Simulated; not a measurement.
Isomers of C2H7OSi, relaxed with PBE0-D4/def2-TZVP; electronic energies, one conformer each and not always the lowest. Functionals use def2-TZVPP; CBS adds triple-zeta CCSD(T) − MP2 to the MP2 limit of def2-TZVPP and def2-QZVPP.

Question: Order them by energy at frozen-core CCSD(T)/CBS, lowest first. (Best estimate.)
A. `C[Si](C)O`•
B. `[CH2][SiH2]OC`•
C. `CO[SiH]C`•
D. `[CH2][SiH](C)O`•

Answer: A (0.0 kcal/mol), D (9.2 kcal/mol), C (24.0 kcal/mol), B (34.4 kcal/mol).

Question: How do MP2/CBS(def2), B2PLYP, B3LYP, B3LYP-D4 place them (kcal/mol, against `C[Si](C)O`•)? (Best estimate.)

Answer: The calculation gave: 
```json
{"isomer": "`[CH2][SiH](C)O`•", "MP2/CBS(def2)": "11.7", "B2PLYP": "9.5", "B3LYP": "9.5", "B3LYP-D4": "9.8"}
{"isomer": "`CO[SiH]C`•", "MP2/CBS(def2)": "25.6", "B2PLYP": "22.4", "B3LYP": "21.4", "B3LYP-D4": "21.7"}
{"isomer": "`[CH2][SiH2]OC`•", "MP2/CBS(def2)": "38.4", "B2PLYP": "33.2", "B3LYP": "32.2", "B3LYP-D4": "32.8"}
```

B3LYP here is the variant with VWN-RPA as its local correlation; programs differ in this.

Wall-clock times of runs on species here (11 atoms): PBE0-D4/def2-TZVPP single point (4 runs), 1.3 to 4.2 s each; CCSD(T)/def2-TZVPP single point (4 runs), 3.3 to 20 min each. They ran on 4 threads of various AMD EPYC, Arm Neoverse and Intel Xeon processors. The hosts were shared, and the program was a development build.
